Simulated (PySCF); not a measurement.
These compounds are isomers of formula C4H5FO3Si.

A. SMILES O=CC1=C(O[SiH2]O)[C@@H]1F
B. `O=C1OCC=C1O[SiH2]F`
C. SMILES C1OC(=O)C([SiH2]F)=CO1
D. SMILES C=CC(=O)[Si@H](F)OC=O

Spectrum 1. $^{13}$C{$^{1}$H} NMR (computed): δ 223.9 (C), 162.6 (CH), 140.1 (CH), 136.9 (CH2).

Spectrum 2. $^{13}$C{$^{1}$H} NMR (computed): δ 186.4 (CH), 166.2 (C), 94.6 (C), 70.7 (CH).

Spectrum 3. $^{13}$C{$^{1}$H} NMR (computed): δ 179.8 (C), 150.9 (C), 121.3 (CH), 72.7 (CH2).

Spectrum 4. $^{13}$C{$^{1}$H} NMR (computed): δ 172.5 (CH), 166.1 (C), 107.8 (C), 93.4 (CH2).

Calculated, not measured (PySCF): coordinates at the GFN2-xTB level, GIAO PBE0/pcSseg-1 shieldings. Averaged over atoms made equivalent by symmetry, fast rotation or ring inversion, a single conformation, non-relativistic Hamiltonian, gas phase.

Shifts are taken against calculated references (same method and geometry level): TMS for $^{13}$C. Splittings of carbon signals by F and P are missing where no couplings were computed. Shifts are as computed. Against solution values, carbons near 30 ppm lie about +3 ppm off and those near 130 ppm about +5 ppm. Of 1211 compounds with measured shifts, 218 miss one by over three times the rms of a fit or turn the order of signals round; such compounds aren't used in these exercises.

**Question.** Which spectrum belongs to which compound?

**Answer.** 1–D, 2–A, 3–B, 4–C.

- Spectrum 1 (D): 4 $^{13}$C signals; δC 140.1 is an α carbon of a C=C–C=O unit; δC 136.9 is a β carbon of a C=C–C=O unit.
- Spectrum 2 (A): 4 $^{13}$C signals; δC 186.4 is an aldehyde carbonyl carbon; δC 166.2 is an alkene carbon bearing oxygen.
- Spectrum 3 (B): 4 $^{13}$C signals; δC 179.8 is an ester carbonyl carbon; δC 150.9 is an alkene carbon bearing oxygen.
- Spectrum 4 (C): 4 $^{13}$C signals; δC 172.5 is an alkene carbon bearing oxygen; δC 166.1 is an ester carbonyl carbon.

Cost: 4 timed runs behind this (PBE0/pcSseg-1 NMR shielding; inputs of 14 atoms) needed 30 to 53 s of wall time each, on one thread of various Arm Neoverse processors. The hosts were shared with other jobs, which can slow a run.
